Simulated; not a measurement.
Reactions of CH5BFNSi, SMILES `FCB1N[SiH2]1`.

Isolated molecules relaxed with PBE0-D4/def2-TZVP; ΔE leaves out vibrations. CBS: MP2 limit from def2 TZ/QZ plus the TZ coupled-cluster correction, frozen cores. This one scheme is used for every species. Double bonds are as drawn, so ΔE can hold a change between cis and trans. Functionals use def2-TZVPP. Elements past krypton have def2 core potentials. For Sn, Te outer-core shells are correlated without core-valence functions, which leaves a few kJ/mol of doubt a bond. Each species was taken in one conformer, which may not be the lowest.

```json
{"reaction": "`FCB1N[SiH2]1` + `[OH][Al]([OH])[SH]` → `OB1N[SiH2]1` + `[OH][Al]([SH])[CH2]F`", "MP2/CBS(def2) (kJ/mol)": "61", "ωB97X-V (kJ/mol)": "53", "CCSD/CBS(def2) (kJ/mol)": "58", "CCSD(T)/CBS(def2) (kJ/mol)": "57"}
{"reaction": "`FCB1N[SiH2]1` + `C[SiH2]N[SiH2]Cl` → `C[SiH2]B1N[SiH2]1` + `FCN[SiH2]Cl`", "MP2/CBS(def2) (kJ/mol)": "103", "ωB97X-V (kJ/mol)": "93", "CCSD/CBS(def2) (kJ/mol)": "99", "CCSD(T)/CBS(def2) (kJ/mol)": "96"}
{"reaction": "`FCB1N[SiH2]1` + `Cl[SiH2][SnH3]` → `ClB1N[SiH2]1` + `FC[SiH2][SnH3]`", "MP2/CBS(def2) (kJ/mol)": "25", "ωB97X-V (kJ/mol)": "26", "CCSD/CBS(def2) (kJ/mol)": "28", "CCSD(T)/CBS(def2) (kJ/mol)": "25"}
{"reaction": "`FCB1N[SiH2]1` + `N=CO` → `O/C=N/CF` + `B1N[SiH2]1`", "MP2/CBS(def2) (kJ/mol)": "27", "ωB97X-V (kJ/mol)": "23", "CCSD/CBS(def2) (kJ/mol)": "27", "CCSD(T)/CBS(def2) (kJ/mol)": "26"}
{"reaction": "`FCB1N[SiH2]1` + `C/C=N/C` → `CB1N[SiH2]1` + `C/C=N/CF`", "MP2/CBS(def2) (kJ/mol)": "-38", "ωB97X-V (kJ/mol)": "-36", "CCSD/CBS(def2) (kJ/mol)": "-36", "CCSD(T)/CBS(def2) (kJ/mol)": "-37"}
{"reaction": "`FCB1N[SiH2]1` + `C#CC[TeH]` → `[TeH]B1N[SiH2]1` + `C#CCCF`", "MP2/CBS(def2) (kJ/mol)": "-75", "ωB97X-V (kJ/mol)": "-69", "CCSD/CBS(def2) (kJ/mol)": "-71", "CCSD(T)/CBS(def2) (kJ/mol)": "-71"}
{"reaction": "`FCB1N[SiH2]1` + `FC1=CN1` → `B1N[SiH2]1` + `FCC1=C(F)N1`", "MP2/CBS(def2) (kJ/mol)": "11", "ωB97X-V (kJ/mol)": "11", "CCSD/CBS(def2) (kJ/mol)": "15", "CCSD(T)/CBS(def2) (kJ/mol)": "13"}
{"reaction": "`FCB1N[SiH2]1` + `N=CF` → `F/C=N\\CF` + `B1N[SiH2]1`", "MP2/CBS(def2) (kJ/mol)": "39", "ωB97X-V (kJ/mol)": "35", "CCSD/CBS(def2) (kJ/mol)": "40", "CCSD(T)/CBS(def2) (kJ/mol)": "39"}
{"reaction": "`FCB1N[SiH2]1` + CH₄ → `CB1N[SiH2]1` + fluoromethane", "MP2/CBS(def2) (kJ/mol)": "-9", "ωB97X-V (kJ/mol)": "-5", "CCSD/CBS(def2) (kJ/mol)": "-8", "CCSD(T)/CBS(def2) (kJ/mol)": "-8"}
```

Largest T1 diagnostic: 0.014, for `B1N[SiH2]1`.

Wall-clock times of runs on species here (5 to 13 atoms): PBE0-D4/def2-TZVPP single point (25 runs), 0.25 to 6.5 s each on 2 to 4 threads; wB97X-V/def2-TZVPP single point (25 runs), 0.75 to 12 s each on 2 to 4 threads; PBE0-D4/def2-TZVP relaxation (25 runs), 0.85 to 57 s each on 2 to 4 threads; PBE0-D4/def2-TZVP vibrational analysis (20 runs), 1.7 s to 4.1 min each on 2 to 4 threads; CCSD(T)/def2-TZVPP single point (25 runs), 0.55 s to 5.3 min each on 2 to 4 threads, plus one NVIDIA H100 GPU for one of the runs. They ran on various AMD EPYC, Arm Neoverse and Intel Xeon processors (where recorded). Some hosts and some GPUs were shared, so the times are rough. The program was a development build.
